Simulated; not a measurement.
An input meant for Al(PMe2H)F3 (C₂H₇AlF₃P) (charge 0, triplet; atoms displaced at random, 0.03 Å in each coordinate).

```yaml
crystal:
  periodic: [false, false, false]
  atoms:
    - {symbol: Al, position_ang: [-0.642658, -0.054001, -2.062575]}
    - {symbol: P, position_ang: [-0.552317, 0.002695, 0.364152]}
    - {symbol: C, position_ang: [0.446060, -1.435203, 0.899478]}
    - {symbol: C, position_ang: [0.392680, 1.490855, 0.908478]}
    - {symbol: H, position_ang: [-1.645500, 0.025155, 1.210062]}
    - {symbol: H, position_ang: [-0.062660, -2.348622, 0.736412]}
    - {symbol: H, position_ang: [0.710296, -1.434308, 1.951800]}
    - {symbol: H, position_ang: [1.422601, -1.363115, 0.267204]}
    - {symbol: H, position_ang: [1.225066, 1.494062, 0.267879]}
    - {symbol: H, position_ang: [-0.189855, 2.383340, 0.675064]}
    - {symbol: H, position_ang: [0.612511, 1.426561, 1.977987]}
    - {symbol: F, position_ang: [1.041321, 0.005305, -2.149257]}
    - {symbol: F, position_ang: [-1.457956, 1.416748, -2.470326]}
    - {symbol: F, position_ang: [-1.403021, -1.428907, -2.467694]}
basis:
  gaussian: {orbitals: def2-SVPD}
magnetization: {spin_polarized: true, initial_magnetization: 2}
hamiltonian: {xc: {name: B2PLYP}, dispersion: d4}
scf: {lower_state_search: off}
```

```sh
$ dft run in.yaml --threads 4 --pin off --events-out ev --progress --plain --max-ram 4787MiB
```

Output, abridged:

```
Error: invalid value for `hamiltonian.dispersion`: no damping is tabulated for this functional; type it, or the functional that lends it
```

Problem. Something in this input is off. What?

Solution. The program holds no damping parameters for this pairing of functional and dispersion term, so they'd have to be typed. The input was rejected before any iteration.

The run behind this (14 atoms in its input) lasted 0.05 s of wall time on 4 threads of Intel Xeon at 2.5 GHz. The host was shared with other jobs. The program was a development build.
